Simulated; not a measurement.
Trial structure: HOSi (intended: SMILES O=[SiH]), every atom displaced at random, sigma 0.10 A.

```xyz
3

O      1.3764    -0.3528    -0.0009
Si    -0.0084     0.4246     0.0197
H     -1.3680    -0.0718    -0.0189
```
Charge 0, spin multiplicity 2.

Method: frozen-core MP2/def2-TZVP, unrestricted.

After 5 energy evaluations the energy has fallen by 13.82 kJ/mol and the intended bonds are there. The end point (Cs): minimum.

Final geometry:
```xyz
3

O      1.3086    -0.3701    -0.0025
Si     0.0374     0.4902     0.0233
H     -1.3460    -0.1201    -0.0209
```

At the end point <S²> of the reference = 0.77. Bonds are judged by distance (1.2 times the sum of covalent radii, 1.32 for bridging hydrogen, 1.5 where pieces are held stiffly; atoms across a flat four-ring of two O, N, S or halogen bridges, and doubly bridged s-block atoms, are not joined).

The first relaxation and Hessian took roughly 50 core-seconds.
